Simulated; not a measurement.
Species: Cm9+. Configuration: [Hg] 5f5 6p2. All-electron calculation, Dirac Kohn-Sham, relativistic LDA (MacDonald-Vosko exchange, VWN5 correlation), spin-unpolarised, spherical densities, finite nucleus; open shells fill j = l - 1/2 first; Fermi nuclear charge, rms radius 5.8153 fm. Program: a radial shooting solver on a logarithmic mesh with Libxc functionals.

X-ray form factor f0, the Fourier transform of the density (f0(0) = 87):

sin(theta)/lambda (1/angstrom)  f0 (electrons)
0.05                                    86.464
0.1                                     84.907
0.15                                    82.473
0.2                                     79.369
0.25                                    75.832
0.3                                     72.084
0.4                                     64.668
0.5                                     58.034
0.6                                     52.427
0.8                                     43.777
1                                       37.370
1.25                                    31.144
1.5                                     26.126
2                                       18.947

Run time: the run behind this took 0.2 s (wall time) on one thread (processor not recorded).
